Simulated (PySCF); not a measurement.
Species: cyclo[16]carbon `C1#CC#CC#CC#CC#CC#CC#CC#C1`, charge 0, multiplicity 1, gas phase. Level: PBE-D3(BJ)/def2-SVP // CAM-B3LYP-D3(BJ)/def2-SVP (PySCF). The geometry has D8h symmetry (within 0.05 Å) and had no frequency check at the DFT level, so a distortion to lower symmetry isn't ruled out. 1 Ha = 27.2114 eV.

```csv
state (all at the geometry of the parent),total energy (Ha)
"parent, N electrons",-608.00461
N − 1 electrons,-607.72528
N + 1 electrons,-608.08876
```

The Kohn–Sham HOMO–LUMO gap of the parent is 1.28 eV, and the atom farthest from the centroid lies 3.3 Å from it.

Task: Work out the vertical ionisation energy, the vertical electron affinity and the fundamental gap. Read what the fundamental gap exceeds the Kohn–Sham gap by as a charging energy e²/C, and give C and the radius of a conducting sphere of that capacitance.

Result: IE = E(N − 1) − E(N) = 0.27933 Ha = 7.60 eV. EA = E(N) − E(N + 1) = 0.08415 Ha = 2.29 eV. Both are measured against an electron at rest far away. Fundamental gap IE − EA = 5.31 eV. The basis has no diffuse functions, which puts the anion too high, so the affinity is too small and the gap too large. Charging energy U = 5.31 − 1.28 = 4.03 eV. C = e²/U = 0.1602 aF·eV / 4.03 eV = 0.040 aF. A sphere has C = 4πε₀R, so R = 14.40 eV·Å / U = 3.6 Å, against 3.3 Å to the farthest nucleus. The reading is a model: it holds as far as a semilocal functional adds the electron as a classical charge, and a dielectric around the species lowers U.
